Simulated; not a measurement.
Geometry optimisation, RKS B3LYP/6-31G*.

Input file:

```yaml
crystal:
  periodic: [false, false, false]
  atoms:
    - { symbol: C, position_ang: [-1.13002, -0.17274, -1.6871] }
    - { symbol: Al, position_ang: [0.00031, -0.22756, -0.02639] }
    - { symbol: O, position_ang: [0.65715, -1.62924, 0.56831] }
    - { symbol: Al, position_ang: [0.92852, 1.37392, 1.69205] }
    - { symbol: H, position_ang: [-1.97829, -0.86549, -1.61646] }
    - { symbol: H, position_ang: [-1.54511, 0.81316, -1.91633] }
    - { symbol: H, position_ang: [-0.56015, -0.48747, -2.5711] }
    - { symbol: H, position_ang: [0.98559, -2.4721, 0.8535] }
    - { symbol: H, position_ang: [0.66973, 2.91378, 1.42155] }
    - { symbol: H, position_ang: [1.70281, 1.1581, 3.05067] }
basis:
  gaussian: { orbitals: "6-31G*" }
hamiltonian:
  xc: b3lyp
relax:
  f_tol: 0.015
  max_steps: 40
output:
  orbitals: {}
```

Run as:

```bash
$ dft run input.yaml --threads 1 --pin off --max-ram 2048MiB --backend cpu --events-out ev --progress --plain --runs-dir out
```

**Question.** Where does it end, and by what steps?

**Answer.** It converged. After 27 steps the energy has fallen by 0.497 eV; H10 moved furthest, 1.66 Å.

```csv
step,energy less start (eV),largest force component (eV/Å),accepted
0,0.0000,0.939,yes
1,-0.2178,0.414,yes
2,-0.2478,0.382,yes
3,-0.2597,0.145,yes
4,-0.2863,0.327,yes
5,-0.2946,0.289,yes
6,-0.3432,0.407,yes
7,-0.3627,0.686,yes
8,-0.4353,0.647,yes
9,-0.4552,0.050,yes
10,-0.4576,0.194,yes
11,-0.4495,0.411,no
12,-0.4664,0.078,yes
13,-0.4717,0.040,yes
14,-0.4776,0.093,yes
15,-0.4791,0.249,yes
16,-0.4844,0.102,yes
17,-0.4903,0.025,yes
18,-0.4890,0.170,no
19,-0.4922,0.049,yes
20,-0.4940,0.052,yes
21,-0.4946,0.075,yes
22,-0.4952,0.047,yes
23,-0.4961,0.049,yes
24,-0.4962,0.079,yes
25,-0.4965,0.019,yes
26,-0.4965,0.024,yes
27,-0.4966,0.007,yes
```

```xyz
10
Properties=species:S:1:pos:R:3
C -1.186 -0.285 -1.383
Al 0.184 -0.289 0.040
O 1.108 -1.726 0.308
Al 0.867 1.612 1.660
H -1.946 -1.060 -1.209
H -1.712 0.675 -1.458
H -0.741 -0.491 -2.366
H 0.971 -2.525 -0.218
H 2.003 2.681 1.302
H 0.182 1.812 3.093
```

Whether the end is a true minimum wasn't checked by a vibrational analysis.

Time of the run: 3.8 min on 1 thread of Intel(R) Xeon(R) Processor @ 2.50GHz (Skylake/Cascade Lake), with other jobs on the host, peak memory 0.17 GiB.
